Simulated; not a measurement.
Program: an electronic-structure code.

input.yaml

```yaml
crystal:
  periodic: [false, false, false]
  atoms:
    - { symbol: Hf, position_ang: [-0.032453, -0.016421, -0.24874] }
    - { symbol: O, position_ang: [0.892879, 1.346285, -1.285816] }
    - { symbol: S, position_ang: [-0.538513, -2.002728, -1.669633] }
    - { symbol: H, position_ang: [0.512275, -1.719047, -2.494221] }
    - { symbol: "N", position_ang: [1.007969, -0.700367, 1.373724] }
    - { symbol: "N", position_ang: [-1.720449, 0.825113, 0.530068] }
    - { symbol: H, position_ang: [1.657094, 1.926076, -1.415065] }
    - { symbol: H, position_ang: [1.121559, -0.200353, 2.263187] }
    - { symbol: H, position_ang: [1.551959, -1.569348, 1.423858] }
    - { symbol: H, position_ang: [-2.176614, 1.694478, 0.231487] }
    - { symbol: H, position_ang: [0.117547, 0.083579, -0.24874] }
basis:
  gaussian: { orbitals: def2-SVP }
hamiltonian:
  xc: pbe
neb:
  order_check: false
  images: 7
  f_tol: 0.05
  max_iterations: 8
  optimiser: fire
  climbing: true
  final_atoms:
    - { symbol: Hf, position_ang: [-0.21945069, -0.16561922, -0.05629718] }
    - { symbol: O, position_ang: [0.98149759, 0.87462995, -1.69026207] }
    - { symbol: S, position_ang: [-0.55896332, -1.83092972, -1.5865967] }
    - { symbol: H, position_ang: [0.73497545, 0.04716515, -2.22218812] }
    - { symbol: "N", position_ang: [1.11680464, -0.70375317, 1.4049372] }
    - { symbol: "N", position_ang: [-1.94359588, 0.77235138, 0.53984068] }
    - { symbol: H, position_ang: [1.95723048, 0.87203811, -1.63102153] }
    - { symbol: H, position_ang: [1.23425256, -0.25812115, 2.32403843] }
    - { symbol: H, position_ang: [1.64295328, -1.58650059, 1.42242897] }
    - { symbol: H, position_ang: [-2.87314958, 0.59702532, 0.13795047] }
    - { symbol: H, position_ang: [-2.07245355, 1.38161294, 1.35727086] }
  initial_path: idpp
```

Run as:

```bash
$ dft run input.yaml --threads 2 --pin off --max-ram 3072MiB --backend cpu --events-out ev --progress --plain --runs-dir out
```

Q: What happens when this is run, and what is wrong with the input?

A: The last atom was typed 0.18 Å from the first. The program accepted the input, but its numbers aren't properties of this system. The run was cut off at its time limit.

```
WARN: NEB end point (image 0): max|allowed force component| = 4.437e3 eV/Å (the criterion of neb.relax_end_points is 1.000e-2). That is over neb.f_tol: it is no minimum, so the barrier can be far off. Relax it first
NEB end point (image 8): max|allowed force component| = 9.692e-3 eV/Å (the criterion of neb.relax_end_points is 1.000e-2)
NEB iter   1: max|band force component| = 4.562e2 eV/Å  barrier→ = 0.0000 eV  barrier← = 731.9491 eV  Δτ_max = 0.2000 Å  (353 SCF iters)
NEB iter   2: max|band force component| = 7.089e1 eV/Å  barrier→ = 0.0000 eV  barrier← = 731.9491 eV  Δτ_max = 0.2000 Å  (268 SCF iters)
NEB iter   3: max|band force component| = 1.513e1 eV/Å  barrier→ = 0.0000 eV  barrier← = 731.9491 eV  Δτ_max = 0.2000 Å  (267 SCF iters)
NEB iter   4: max|band force component| = 5.648e0 eV/Å  barrier→ = 0.0000 eV  barrier← = 731.9491 eV  Δτ_max = 0.1086 Å  (283 SCF iters)
NEB iter   5: max|band force component| = 4.564e0 eV/Å  barrier→ = 0.0000 eV  barrier← = 731.9491 eV  Δτ_max = 0.1494 Å  (267 SCF iters)
NEB iter   6: max|band force component| = 3.665e0 eV/Å  barrier→ = 0.0000 eV  barrier← = 731.9491 eV  Δτ_max = 0.0688 Å  (266 SCF iters)
NEB iter   7: max|band force component| = 2.824e0 eV/Å  barrier→ = 0.0000 eV  barrier← = 731.9491 eV  Δτ_max = 0.1004 Å  (255 SCF iters)
Error: SIGTERM received: run cancelled behind 608 evaluations of the mean field
```

Timing: the PBE/def2-SVP path search behind this (11 atoms in its input) was stopped at its time limit after 90 s of wall time on 2 threads of AMD EPYC 9R45 (Zen 5), with a peak memory of 0.19 GiB. The host was shared with other jobs. The program was a development build.
